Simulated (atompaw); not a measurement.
Pseudopotential generation for Pa (Z = 91): PAW (atompaw), PBE, scalar-relativistic.

```
Element                 : protactinium
Generator               : atompaw 4.2.0.5
Type                    : PAW
Functional              : PBE
Relativity              : scalar-relativistic
Frozen core             : [Xe] 4f14 5d10
Valence charge          : 13
Reference configuration : 5f2 6s2 6p6 6d1 7s2 7p0
Partial waves           : 6s (bound): rc 2.60 bohr; 7s (bound): rc 3.00 bohr; 6p (bound): rc 2.35 bohr; 7p (bound, empty): rc 2.75 bohr; 6d (bound): rc 3.00 bohr; 6d channel at 2.5 Ry: rc 3.00 bohr; 5f (bound): rc 2.15 bohr; 5f channel at 2 Ry: rc 3.00 bohr
Local potential         : vpsmatchnc scheme with l = 4 at 0.5 Ry, radius 2.45 bohr
Core correction         : smooth core density matched at 2.25 bohr
Augmentation charge     : besselshape compensation charge, radius 2.30 bohr; PAW radius 3.00 bohr; waves and projectors: custom rrkj vanderbiltortho
```

All-electron outer shells of the reference configuration (PBE, scalar-relativistic, ld1.x):

```json
{"shell": "5p", "level (eV)": "-196.92", "outermost node (bohr)": "0.41", "outermost maximum (bohr)": "0.71"}
{"shell": "5d", "level (eV)": "-93.11", "outermost node (bohr)": "0.43", "outermost maximum (bohr)": "0.82"}
{"shell": "6s", "level (eV)": "-45.67", "outermost node (bohr)": "0.80", "outermost maximum (bohr)": "1.39"}
{"shell": "6p", "level (eV)": "-22.40", "outermost node (bohr)": "0.91", "outermost maximum (bohr)": "1.65"}
{"shell": "7s", "level (eV)": "-4.16", "outermost node (bohr)": "1.79", "outermost maximum (bohr)": "3.54"}
{"shell": "6d", "level (eV)": "-2.37", "outermost node (bohr)": "1.10", "outermost maximum (bohr)": "2.46"}
{"shell": "5f", "level (eV)": "-2.35", "outermost node (bohr)": "0.45", "outermost maximum (bohr)": "1.11"}
{"shell": "7p", "level (eV)": "-1.16", "outermost node (bohr)": "2.27", "outermost maximum (bohr)": "5.02"}
```

Q: Does this generation succeed?

A: No. atompaw 4.2.0.5 stopped with "atompaw: The overlap operator has at least one negative eigenvalue!": the overlap operator built from these waves and projectors is not positive definite.

Timing: the atompaw run behind this lasted 20 s of wall time on one thread (processor not recorded).
